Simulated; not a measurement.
Reactions of C₂H₇ClFNOSi, SMILES `CN[Si](F)(Cl)OC`.

Gas-phase electronic energies from the program, PBE0-D4/def2-TZVP geometries. CCSD(T)/CBS is the MP2 limit (def2-TZVPP, def2-QZVPP) plus CCSD(T) − MP2 in def2-TZVPP, frozen cores. This one scheme is used for every species. Double bonds are as drawn, so ΔE can hold a change between cis and trans. For Se outer-core shells are correlated without core-valence functions, which leaves a few kJ/mol of doubt a bond. Scalar relativity is left out up to krypton. One conformer a species, not always the lowest.

(1) Order these by ΔE at CCSD(T)/CBS, lowest first. (Estimate.)
A. `CN[Si](F)(Cl)OC` + `C#C[SeH]` → `CO[Si](F)(Cl)[SeH]` + `C#CNC`
B. `CN[Si](F)(Cl)OC` + `NC[SiH2]N` → `CN[SiH2]CN` + `CO[Si](N)(F)Cl`
C. `CN[Si](F)(Cl)OC` + `CC(N)=S` → `CO[Si](N)(F)Cl` + `CNC(C)=S`
D. `CN[Si](F)(Cl)OC` + `C=C/C(F)=C\F` → `CN[SiH](Cl)OC` + `F/C=C/C(F)=C\F`
E. `CN[Si](F)(Cl)OC` + `N=O` → `CN=O` + `CN[Si](O)(F)Cl`
F. `CN[Si](F)(Cl)OC` + `N[SiH]([SiH3])Cl` → `CO[Si](F)(Cl)Cl` + `CN[SiH](N)[SiH3]`

Largest T1 diagnostic: 0.016, for `CC(N)=S`.

Answers

(1) E (-0.74 eV), C (-0.16 eV), B (+0.02 eV), A (+0.22 eV), F (+0.33 eV), D (+2.47 eV).

Wall times of runs on species here: PBE0-D4/def2-TZVP vibrational analysis (10 runs), 4.3 s to 3.4 min each. They ran on 2 to 4 threads of various AMD EPYC, Arm Neoverse and Intel Xeon processors (where recorded). Some shared hosts; development build.
